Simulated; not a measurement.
A set of 12 reactions (group exchange), with CCSD(T)/CBS values in kJ/mol:

```
                                                                             reaction     ΔE
       `[CH3][InH][Cl]` + `[CH3][SnH2][SiH2]S` → `[CH3][SnH2][SiH2][InH][Cl]` + CH₃SH   46.6
                   `CCCC(=O)O` + `[NH2][InH][OH]` → `[NH2][In]([OH])[C](=O)O` + `CCC`    6.6
          `[AlH2][CH2][GaH2]` + `C=C[SiH2]S` → `C=[C]([AlH2])[SiH2]S` + `[CH3][GaH2]`   -6.7
                  `B[SiH2]OC` + `C=C=C[CH2][GeH3]` → `B[SiH2][CH2][GeH3]` + `C=C=COC`  111.2
                            `[CH3][Al]([F])[SH]` + `BC` → `C[BH][Al]([CH3])[F]` + H₂S  151.4
                      `C=C=C([SiH3])Cl` + `F/C=C/Br` → `[SiH3]/C=C/Br` + `C=C=C(F)Cl`   17.4
                `[AlH2][CH2][AlH2]` + `F/C=C/F` → `F/C=[C](\F)[AlH2]` + `[CH3][AlH2]`    3.4
`[Cl][Al]1[CH2][CH2]1` + `F[CH2][AlH][SiH3]` → `[SiH3][AlH][Al]1[CH2][CH2]1` + `FCCl`  152.4
                                `OC[CH2][GeH3]` + `C=NC#N` → `C=[N][GeH3]` + `N#CCCO`  -47.4
               `C[CH2][Ga]([OH])[F]` + `C=C[SiH3]` → `C=C([SiH3])CC` + `[OH][GaH][F]`   24.3
                              `C[N](C)[AlH][F]` + `BC=C` → `B[C](=C)[AlH][F]` + `CNC`   90.7
                     `[F][AlH][NH][SiH3]` + `C=CCl` → `C=[C](Cl)[AlH][F]` + `N[SiH3]`   95.8
```

Gas-phase electronic energies from the program, PBE0-D4/def2-TZVP geometries. CCSD(T)/CBS is the MP2 limit (def2-TZVPP, def2-QZVPP) plus CCSD(T) − MP2 in def2-TZVPP, frozen cores. This one scheme is used for every species. Double bonds are as drawn, so ΔE can hold a change between cis and trans. DFT in def2-TZVPP. B3LYP here is the variant with VWN-RPA as its local correlation; programs differ in this. def2 core potentials past Kr. For Br, Ga, Ge, In, Sn outer-core shells are correlated without core-valence functions, which leaves a few kJ/mol of doubt a bond. Scalar relativity is left out up to krypton. One conformer a species, not always the lowest. Close contacts that the SMILES don't draw, and that count in the energies: S···Al 2.57 Å in `C=[C]([AlH2])[SiH2]S`.

(1) Give the mean, mean absolute and largest difference (level minus CCSD(T)/CBS, kJ/mol) for: PBE-D4, r2SCAN-D4, ωB97X-V, ωB97M-V, r2SCAN, PBE0, B3LYP, MP2/def2-TZVPP, CCSD/def2-TZVPP, CCSD(T)/def2-TZVPP, HF/def2-QZVPP, MP2/def2-QZVPP, SCS-MP2/def2-QZVPP, HF/CBS(def2). (An estimate is asked.)

The largest T1 diagnostic in the set is 0.017, for `[NH2][In]([OH])[C](=O)O` (customary mark 0.02).

CCSD(T)/CBS is a level of theory with its own doubt, and the functionals carry their triple-zeta basis error, so these figures describe this set and don't rank the functionals.

Answers

(1) Computed: 
| level | mean | mean absolute | largest |
| --- | --- | --- | --- |
| PBE-D4 | -8.3 | 10.9 | -33.6 |
| r2SCAN-D4 | -2.2 | 5.0 | -13.5 |
| ωB97X-V | -1.6 | 3.0 | -7.5 |
| ωB97M-V | -0.3 | 3.3 | 11.7 |
| r2SCAN | -2.1 | 4.8 | -13.7 |
| PBE0 | -4.4 | 5.9 | -20.7 |
| B3LYP | -1.0 | 3.2 | -8.8 |
| MP2/def2-TZVPP | 1.3 | 3.4 | 8.6 |
| CCSD/def2-TZVPP | 0.3 | 1.9 | -3.8 |
| CCSD(T)/def2-TZVPP | -1.2 | 2.0 | -5.7 |
| HF/def2-QZVPP | 5.2 | 9.7 | 18.3 |
| MP2/def2-QZVPP | 2.1 | 3.6 | 9.6 |
| SCS-MP2/def2-QZVPP | 1.9 | 3.8 | 10.0 |
| HF/CBS(def2) | 5.3 | 9.8 | 18.4 |

Wall times of runs on species here (3 to 15 atoms): PBE-D4/def2-TZVPP single point (48 runs), 0.2 to 4.9 s each on 2 to 4 threads, plus one NVIDIA H100 GPU for 3 of the runs; r2SCAN-D4/def2-TZVPP single point (48 runs), 0.45 to 8.5 s each on 2 to 4 threads, plus one NVIDIA H100 GPU for 3 of the runs; B97M-V/def2-TZVPP single point (40 runs), 0.55 to 15 s each on 2 to 4 threads, plus one NVIDIA H100 GPU for one of the runs; CCSD(T)/def2-QZVPP single point (8 runs), 6 s to 6.2 min each on 2 to 4 threads, plus one NVIDIA H100 GPU for 2 of the runs; PBE0-D4/def2-TZVP relaxation (47 runs), 0.6 s to 3.6 min each on 2 to 4 threads, plus one NVIDIA H100 GPU for 4 of the runs; PBE0-D4/def2-TZVP vibrational analysis (40 runs), 2.9 s to 3.7 min each on 2 to 4 threads, plus one NVIDIA H100 GPU for 2 of the runs. They ran on various AMD EPYC, Arm Neoverse and Intel Xeon processors (where recorded). Some hosts and some GPUs were shared, so the times are rough. The program was a development build.
